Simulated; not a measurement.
Z-matrix (Å, degrees):
```
C
C 1 1.522
H 1 1.093 2 111.1
H 1 1.093 2 111.6 3 120.5
H 1 1.095 2 110.8 3 -119.5
C 2 1.526 1 109.6 3 -179.4
C 2 1.520 1 111.2 3 57.0
H 2 1.096 1 108.4 3 -61.7
S 6 1.809 2 116.0 1 173.4
H 6 1.094 2 110.9 1 50.5
H 6 1.095 2 109.2 1 -66.8
H 7 1.092 2 111.1 1 179.6
H 7 1.093 2 111.1 1 -59.9
H 7 1.095 2 110.6 1 59.6
C 9 1.805 6 101.5 2 -96.7
C 15 1.525 9 117.4 6 67.7
H 15 1.096 9 104.2 6 -170.9
H 15 1.095 9 108.1 6 -57.6
C 16 1.523 15 109.2 9 -177.0
C 16 1.519 15 112.2 9 59.2
H 16 1.097 15 107.8 9 -60.3
H 19 1.093 16 111.6 15 57.3
H 19 1.093 16 111.0 15 177.8
H 19 1.095 16 110.7 15 -62.7
H 20 1.092 16 111.3 15 -56.7
H 20 1.095 16 110.5 15 62.9
H 20 1.093 16 111.0 15 -177.6
```

Total charge 0; spin multiplicity 1.

(1) List the CAM-B3LYP/def2-TZVPP orbital energies in eV. (An estimate is asked.)

## Answers

(1) The calculation gave: Occupied: -2419.28, -279.32, -279.30, -278.93, -278.87, -278.49, -278.47, -278.30, -278.29, -217.29, -161.90, -161.80, -161.64, -25.00, -24.36, -22.84, -20.90, -20.85, -20.83, -18.80, -17.44, -17.19, -15.09, -14.49, -14.06, -13.98, -13.75, -13.20, -12.83, -12.36, -12.28, -12.11, -11.60, -11.44, -11.10, -10.94, -10.86, -10.79, -10.30, -9.54, -7.53. Lowest empty: 1.72, 1.97, 2.56, 2.69, 2.95, 3.04, 3.32, 3.40.
